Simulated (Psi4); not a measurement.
H2O4W (SMILES [O]=[W](=[O])([OH])[OH]), singlet, at a GFN2-xTB geometry (such geometries of metal compounds can be far from the true shape) (core potentials on W).

The Psi4 input:
```
memory 2 GB

molecule mol {
0 1
  W     0.042452    0.000109    0.006175
  O     1.162274    0.784616   -0.995673
  O     0.834360   -0.779510    1.286108
  O    -0.902059   -1.260752   -0.993861
  H    -1.130461   -2.020306   -1.547347
  O    -1.154125    1.255493    0.694763
  H    -1.534548    2.013491    1.159688
}

set basis def2-svp
set reference rks

energy('m06-2x')
print_variables()
```

What total energy does M06-2X/def2-SVP (Psi4 1.11) give?

-368.8740 Eh

Give the nuclear repulsion energy at the level M06-2X/def2-SVP.

224.2645 Eh

Estimate the number of basis functions that M06-2X/def2-SVP returns for this input.

98

What dipole moment does M06-2X/def2-SVP give?

3.69 D
